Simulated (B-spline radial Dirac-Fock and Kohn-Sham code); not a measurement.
# Auger decay of the 3s hole in Ac³⁺

System: Ac³⁺, configuration [Xe] 4f14 5d10 6s2 6p6.

The run's input, task.json:

```json
{"items": [{
  "Z": 89,
  "q": 3,
  "cfg": [[1, 0, 2], [2, 0, 2], [2, 1, 6], [3, 0, 2], [3, 1, 6], [3, 2, 10], [4, 0, 2], [4, 1, 6], [4, 2, 10], [4, 3, 14], [5, 0, 2], [5, 1, 6], [5, 2, 10], [6, 0, 2], [6, 1, 6]],
  "A": 227,
  "rrms": 5.6697,
  "do": ["binding", "quiet", "decay"],
  "holes": ["K", "L1", "L2", "L3", "M1", "M2", "M3", "M4", "M5", "N1", "N2", "N3", "N4", "N5", "N6", "N7"]
}]}
```

Command: `python xray_run.py task.json out`

Method: a relativistic independent-particle model: LDA orbitals of the hole state, radiative multipoles to third order, Auger rates from the Coulomb interaction with a continuum orbital, Dirac-Fock energies. Computed with a radial finite-basis atomic code. Kinetic energies are configuration averages from the vacuum level; the two-hole energies are estimated from single-hole states.

| transition | kinetic energy (eV) | width (meV) | share (%) |
| --- | --- | --- | --- |
| M1-M2O1 | 9.61 | 288 | 1.5 |
| M1-M2O2 | 71.36 | 298 | 1.6 |
| M1-M3N3 | 81.36 | 959 | 5.0 |
| M1-M2O3 | 115.3 | 371 | 1.9 |
| M1-M2O4 | 209.1 | 196 | 1.0 |
| M1-M2O5 | 215.8 | 260 | 1.4 |
| M1-M4N1 | 280.7 | 522 | 2.7 |
| M1-M3N4 | 328.6 | 247 | 1.3 |
| M1-M3N5 | 365.4 | 536 | 2.8 |
| M1-M5N1 | 431.3 | 716 | 3.7 |
| M1-M3N6 | 693.1 | 4080 | 21.3 |
| M1-M3N7 | 703.0 | 4980 | 26.0 |
| M1-M3O1 | 749.8 | 232 | 1.2 |
| M1-M5N3 | 781.3 | 232 | 1.2 |
| M1-M3O2 | 811.1 | 233 | 1.2 |
| M1-M3O3 | 855.8 | 205 | 1.1 |
| M1-M4N5 | 915.0 | 226 | 1.2 |
| M1-M5N4 | 1029.1 | 259 | 1.4 |
| M1-M5N5 | 1066.8 | 353 | 1.8 |
| M1-M4N6 | 1245.8 | 198 | 1.0 |
| M1-M4N7 | 1253.0 | 185 | 1.0 |
| M1-M5N6 | 1394.3 | 233 | 1.2 |
| M1-M5N7 | 1404.9 | 354 | 1.8 |
| M1-N1N5 | 3018.8 | 195 | 1.0 |

Coster-Kronig rates are the weakest part of this model and often come out 1.5 to 2.5 times too large. The listed channels hold 86 % of the non-radiative rate. Summed by principal shells, of 19.1 eV in all: MMN 76.1 %, MMO 14.0 %, MNN 6.3 %, MMP 1.8 %, MNO 1.5 %.
